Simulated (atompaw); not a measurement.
## H (Z = 1) PAW (atompaw): all-electron and pseudo phase curves

- Element: hydrogen
- Generator: atompaw 4.2.0.5
- Type: PAW
- Functional: PBE
- Relativity: scalar-relativistic
- Frozen core: none
- Valence charge: 1
- Reference configuration: 1s1
- Partial waves: 1s (bound): rc 1.10 bohr; 1s channel at 0.3 Ry: rc 1.10 bohr; 2p channel at -0.05 Ry: rc 1.10 bohr; 2p channel at 2 Ry: rc 1.10 bohr
- Local potential: ultrasoft scheme with l = 2 at 0 Ry, radius 1.10 bohr
- Core correction: none
- Augmentation charge: besselshape compensation charge, radius 0.85 bohr; PAW radius 1.10 bohr; waves and projectors: custom polynom2 7 10 vanderbiltortho

The phase is arctan(r·u′/u) with u = r·R(r), unwrapped; energies in Ry, scanned from -2 to 5 Ry. A pole is an energy at which the radial function vanishes at the test radius. The pseudo phase is shifted by a multiple of π to meet the all-electron one at the reference energy, and phase errors are pseudo minus all-electron; the curves can meet again beyond the range given. Levels narrower than the energy grid can be missing from the lists of poles.

| channel | radius (bohr) | reference energy (Ry) | poles, all-electron | poles, pseudo | unbroken range about the reference energy with phases within 0.05 rad | phase error 1 Ry above the reference energy (rad) |
| --- | --- | --- | --- | --- | --- | --- |
| s | 1.09 | -0.48 | 4.07 | 4.06 | the whole range | -0.000 |
| p | 1.09 | -0.05 | none | none | the whole range | -0.000 |

Phases in the s channel:

```csv
E (Ry),all-electron,pseudo
-2.00,0.711,0.711
-1.76,0.637,0.637
-1.52,0.548,0.548
-1.28,0.442,0.442
-1.04,0.316,0.316
-0.80,0.168,0.168
-0.56,0.001,0.001
-0.32,-0.181,-0.181
-0.08,-0.366,-0.366
0.16,-0.543,-0.543
0.40,-0.703,-0.703
0.64,-0.842,-0.842
0.88,-0.960,-0.960
1.12,-1.058,-1.058
1.36,-1.141,-1.141
1.60,-1.211,-1.211
1.84,-1.270,-1.270
2.08,-1.321,-1.321
2.32,-1.365,-1.365
2.56,-1.404,-1.404
2.80,-1.438,-1.438
3.04,-1.468,-1.468
3.28,-1.496,-1.496
3.52,-1.521,-1.521
3.76,-1.544,-1.544
4.00,-1.565,-1.566
4.24,-1.585,-1.586
4.48,-1.603,-1.605
4.72,-1.621,-1.623
4.96,-1.638,-1.640
```

The atompaw run behind this needed 0.22 s on one thread (processor not recorded).
